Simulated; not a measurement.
Input (BHLYP/def2-TZVPD):

Input:
```yaml
crystal:
  periodic: [false, false, false]
  atoms:
    - {symbol: C, position_ang: [-3.44932418, -0.70222003, -0.90414865]}
    - {symbol: C, position_ang: [-2.38866591, -0.79526035, 0.18890849]}
    - {symbol: C, position_ang: [-1.00588076, -0.36024641, -0.28739240]}
    - {symbol: C, position_ang: [0.06210629, -0.45422168, 0.81936862]}
    - {symbol: C, position_ang: [1.42200459, -0.03599763, 0.38618892]}
    - {symbol: C, position_ang: [2.31252661, -0.89754328, -0.43201311]}
    - {symbol: Cl, position_ang: [1.68924506, 1.67867043, 0.24935479]}
    - {symbol: H, position_ang: [-3.19289432, -1.33711172, -1.75564382]}
    - {symbol: H, position_ang: [-3.54359080, 0.32182922, -1.27289942]}
    - {symbol: H, position_ang: [-4.42853509, -1.01603323, -0.53803264]}
    - {symbol: H, position_ang: [-2.33568055, -1.82313626, 0.56264525]}
    - {symbol: H, position_ang: [-2.68487433, -0.17614504, 1.04180170]}
    - {symbol: H, position_ang: [-1.04782353, 0.67050687, -0.65020498]}
    - {symbol: H, position_ang: [-0.70044972, -0.97809724, -1.13774689]}
    - {symbol: H, position_ang: [0.12022863, -1.49087879, 1.16791948]}
    - {symbol: H, position_ang: [-0.25649829, 0.15287034, 1.67102763]}
    - {symbol: H, position_ang: [2.08035916, -0.83067942, -1.50459565]}
    - {symbol: H, position_ang: [3.36013145, -0.61580104, -0.31406090]}
    - {symbol: H, position_ang: [2.19586142, -1.94178448, -0.13471250]}
basis:
  gaussian:
    orbitals: def2-TZVPD
hamiltonian:
  xc: {name: BHLYP}
magnetization: {spin_polarized: true, initial_magnetization: 1}
output: {forces: true}
```

Output:

```
Functional definition: BHLYP
integrals: 0.52 GiB planned
2314 factors; their error is unknown
0.52 GiB of the device are held for the grids
3.21 GiB of device memory are held for the factors and their scratch space
mean field: 4.42 GiB planned
mean field evaluation 1: about -18927.8854 eV, gradient 4.6e1 eV
mean field evaluation 2: about -18929.7552 eV, gradient 4.1e1 eV
mean field evaluation 4: about -18938.1740 eV, gradient 2.2e0 eV
mean field evaluation 8: about -18938.1969 eV, gradient 8.8e-2 eV
mean field evaluation 16: about -18938.2449 eV, gradient 9.0e-4 eV
mean field -18938.24494494 eV, -695.9676649231 hartree, gradient 7.3e-5 eV, S^2 0.757136; 0 other end points of the search recorded, 0 dependent functions left out
the calculation of the forces begins
reference -18938.24520902 eV, -695.9676746280 hartree; 33, 32 occupied and 343, 344 virtual orbitals, 2314 factors
Total energy: -18938.24520902 eV, -695.9676746280 hartree
Atom 0 at    -3.449324    -0.702220    -0.904149 Å, force    -0.003215     0.005727    -0.019854 eV/Å
Atom 1 at    -2.388666    -0.795260     0.188908 Å, force     0.001070    -0.010683     0.041873 eV/Å
Atom 2 at    -1.005881    -0.360246    -0.287392 Å, force     0.041757     0.021154    -0.012006 eV/Å
Atom 3 at     0.062106    -0.454222     0.819369 Å, force    -0.171724    -0.042625     0.023152 eV/Å
Atom 4 at     1.422005    -0.035998     0.386189 Å, force     0.012169     0.108385    -0.048117 eV/Å
Atom 5 at     2.312527    -0.897543    -0.432013 Å, force     0.084184    -0.063828    -0.113097 eV/Å
Atom 6 at     1.689245     1.678670     0.249355 Å, force    -0.029438    -0.272206     0.014147 eV/Å
Atom 7 at    -3.192894    -1.337112    -1.755644 Å, force    -0.058448     0.143219     0.198305 eV/Å
Atom 8 at    -3.543591     0.321829    -1.272899 Å, force     0.021207    -0.234851     0.088650 eV/Å
Atom 9 at    -4.428535    -1.016033    -0.538033 Å, force     0.230946     0.071371    -0.077675 eV/Å
Atom 10 at    -2.335681    -1.823136     0.562645 Å, force    -0.018073     0.235127    -0.094338 eV/Å
Atom 11 at    -2.684874    -0.176145     1.041802 Å, force     0.060893    -0.140223    -0.204028 eV/Å
Atom 12 at    -1.047824     0.670507    -0.650205 Å, force    -0.004996    -0.237445     0.082601 eV/Å
Atom 13 at    -0.700450    -0.978097    -1.137747 Å, force    -0.078579     0.132725     0.191889 eV/Å
Atom 14 at     0.120229    -1.490879     1.167919 Å, force     0.000275     0.245388    -0.078525 eV/Å
Atom 15 at    -0.256498     0.152870     1.671028 Å, force     0.093328    -0.141695    -0.201132 eV/Å
Atom 16 at     2.080359    -0.830679    -1.504596 Å, force     0.045565    -0.004983     0.278720 eV/Å
Atom 17 at     3.360131    -0.615801    -0.314061 Å, force    -0.257515    -0.062720    -0.011733 eV/Å
Atom 18 at     2.195861    -1.941784    -0.134713 Å, force     0.030595     0.248161    -0.058830 eV/Å
Dipole moment:    -0.141418    -0.371866    -0.047722 e Å
```

It need not be the lowest isomer of its formula.
